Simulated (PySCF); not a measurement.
CH4SSe. Atoms are numbered in the order given.

```xyz
7

Se     0.1190     0.2914     0.5701
C      1.6634     0.5496    -0.5853
H      2.3733     1.1689    -0.0165
H      1.3665     1.0771    -1.5004
H      2.1300    -0.4134    -0.8288
S     -1.1957    -0.8109    -0.8125
H     -0.7658    -2.0631    -0.5244
```
Charge 0, spin multiplicity 1.

Geometry: PBE0-D3(BJ)/def2-SVP. One conformer was computed; it need not be the lowest.

Calculation: HF/def2-TZVPD (PySCF).

Mulliken values depend strongly on the basis, most of all with diffuse functions as here. ESP charges are fitted to the potential on shells at 1.4 to 2.0 van der Waals radii. Atomic charges (e):

```csv
atom,IAO,ESP fit,meta-Löwdin,Mulliken
Se1,0.15,-0.04,0.13,0.05
C2,-0.49,-0.50,-0.39,-0.30
H3,0.14,0.22,0.12,0.14
H4,0.15,0.19,0.12,0.15
H5,0.14,0.16,0.11,0.15
S6,-0.16,-0.20,-0.16,-0.42
H7,0.07,0.17,0.07,0.24
```
